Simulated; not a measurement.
Consider the redistribution: `[SiH3][SiH]1CC1` + `[F][Zn][Cl]` → `Cl[SiH2][SiH]1CC1` + `[F][ZnH]`.

Isolated molecules relaxed with PBE0-D4/def2-TZVP; ΔE leaves out vibrations. CCSD(T)/CBS adds triple-zeta CCSD(T) − MP2 to the extrapolated MP2 energy (def2 sets, frozen cores). DFT in def2-TZVPP. Scalar relativity is left out up to krypton. Each species was taken in one conformer, which may not be the lowest.

```json
{"level": "r2SCAN-D4", "ΔE (kJ/mol)": "13.8", "difference from CCSD(T)/CBS": "-12.7"}
{"level": "ωB97X-V", "ΔE (kJ/mol)": "18.6", "difference from CCSD(T)/CBS": "-7.9"}
{"level": "ωB97M-V", "ΔE (kJ/mol)": "13.4", "difference from CCSD(T)/CBS": "-13.1"}
{"level": "B2PLYP", "ΔE (kJ/mol)": "19.5", "difference from CCSD(T)/CBS": "-7.0"}
{"level": "HF/def2-TZVPP", "ΔE (kJ/mol)": "43.3", "difference from CCSD(T)/CBS": "16.8"}
{"level": "SCS-MP2/def2-TZVPP", "ΔE (kJ/mol)": "19.3", "difference from CCSD(T)/CBS": "-7.2"}
{"level": "HF/def2-QZVPP", "ΔE (kJ/mol)": "48.4", "difference from CCSD(T)/CBS": "21.9"}
{"level": "MP2/def2-QZVPP", "ΔE (kJ/mol)": "20.5", "difference from CCSD(T)/CBS": "-6.0"}
{"level": "HF/CBS(def2)", "ΔE (kJ/mol)": "49.1", "difference from CCSD(T)/CBS": "22.6"}
{"level": "MP2/CBS(def2)", "ΔE (kJ/mol)": "21.4", "difference from CCSD(T)/CBS": "-5.1"}
{"level": "CCSD(T)/CBS", "ΔE (kJ/mol)": "26.5", "difference from CCSD(T)/CBS": "0"}
```

Largest T1 diagnostic among the species: 0.018.

In def2-TZVPP, CCSD(T) changes the Hartree–Fock value by −23.0 kJ/mol (the triples alone add −3.5 kJ/mol) and MP2 changes it by −28.1 kJ/mol. The D4 term adds −7.1 kJ/mol with B3LYP and −3.9 kJ/mol with PBE0; it sums over pairs of atoms, weighted by their polarisabilities, and B3LYP, whose exchange is more repulsive, gets the larger term. From PBE to PBE0 (25 % exact exchange), in def2-TZVPP and without D4, ΔE moves by +6.5 kJ/mol.

B3LYP here is the variant with VWN-RPA as its local correlation; programs differ in this.

CCSD(T)/CBS has its own doubt, a few kJ/mol, so smaller differences from it don't rank the levels.

Wall-clock times of runs on species here (3 to 12 atoms): PBE0-D4/def2-TZVPP single point (4 runs), 0.81 to 4.7 s each on 2 to 4 threads; r2SCAN-D4/def2-TZVPP single point (4 runs), 1.5 to 8 s each on 2 to 4 threads; wB97X-V/def2-TZVPP single point (4 runs), 2 to 13 s each on 2 to 4 threads; PBE0-D4/def2-TZVP vibrational analysis (2 runs), 9.5 to 14 s each on 2 to 4 threads; PBE0-D4/def2-TZVP relaxation (4 runs), 4.8 to 43 s each on 2 to 4 threads; CCSD(T)/def2-TZVPP single point (2 runs), 53 s to 2.5 min each on 4 threads. They ran on various AMD EPYC, Arm Neoverse and Intel Xeon processors. The hosts were shared with other jobs. The program was a development build.
